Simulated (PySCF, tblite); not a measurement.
Isomers of C4H12OSSi, one GFN2-xTB conformer each. Single-point energies are computed at PBE0/pcSseg-1 (PySCF, gas phase, no added dispersion term), electronic only.

Question: Rank them by PBE0/pcSseg-1 energy, lowest first (kJ/mol).
A. `[CH3:1][CH2:2][S:3][SiH2:4][CH2:5][O:6][CH3:7]` with C1–C2–S3–Si4 80°, C2–S3–Si4–C5 174°, S3–Si4–C5–O6 -177°, Si4–C5–O6–C7 -179°
B. `[CH3:1][CH2:2][CH2:3][Si@@H:4]([SH:5])[O:6][CH3:7]` with C1–C2–C3–Si4 63°, C2–C3–Si4–S5 44°, C3–Si4–S5–H 61°, C3–Si4–O6–C7 -175°
C. `[CH3:1][CH2:2][C@@H:3]([SH:4])[CH2:5][SiH2:6][OH:7]` with C1–C2–C3–S4 62°, C2–C3–S4–H 66°, C2–C3–C5–Si6 174°, C3–C5–Si6–O7 66°, C5–Si6–O7–H -42°
D. `[CH3:1][S:2][SiH2:3][O:4][CH:5]([CH3:6])[CH3:7]` with C1–S2–Si3–O4 179°, S2–Si3–O4–C5 177°, Si3–O4–C5–C6 144°

Answer: B (0.0), D (41.2), C (61.2), A (178.1).

As drawn, the lowest has an S–H bond and an Si–O bond, which the highest lacks. GFN2-xTB itself gives, in the same order: 37.8, 0.0, 78.4, 193.1. GFN2-xTB puts CS[SiH2]OC(C)C lowest instead; measured from each level's own lowest isomer, the values differ by up to 41.2 kJ/mol (CS[SiH2]OC(C)C: 0.0 against 41.2).

Question: Which frontier levels, dipoles and rotational constants go with these structures?

Answer: 
```csv
SMILES,"HOMO (eV, PBE0/pcSseg-1)",LUMO (eV),dipole (D),"A, B, C (MHz)"
CCC[Si@@H](S)OC,-7.36,0.75,1.33,"2494, 1083, 848.1"
CS[SiH2]OC(C)C,-6.68,0.08,2.25,"4654, 736.0, 707.3"
CC[C@@H](S)C[SiH2]O,-7.21,0.34,2.69,"3207, 964.4, 792.1"
CCS[SiH2]COC,-6.75,0.36,0.35,"5794, 625.2, 591.6"
```

Question: What happens when harmonic zero-point energies from GFN2-xTB frequencies are added?

Answer: 
| SMILES | ZPE (kJ/mol) | electronic (kJ/mol) | with ZPE (kJ/mol) |
| --- | --- | --- | --- |
| CCC[Si@@H](S)OC | 399.7 | 0.0 | 0.0 |
| CS[SiH2]OC(C)C | 399.6 | 41.2 | 41.1 |
| CC[C@@H](S)C[SiH2]O | 392.3 | 61.2 | 53.8 |
| CCS[SiH2]COC | 396.7 | 178.1 | 175.0 |

The zero-point energies span 7.4 kJ/mol. The order is unchanged.

Wall times with 19 atoms in the input: PBE0/pcSseg-1 NMR shielding in PySCF (4 runs), 41 to 83 s each. They ran on one thread of various Arm Neoverse and Intel Xeon processors. Each time covers all that its run computed. The hosts were shared with other jobs, which can slow a run.
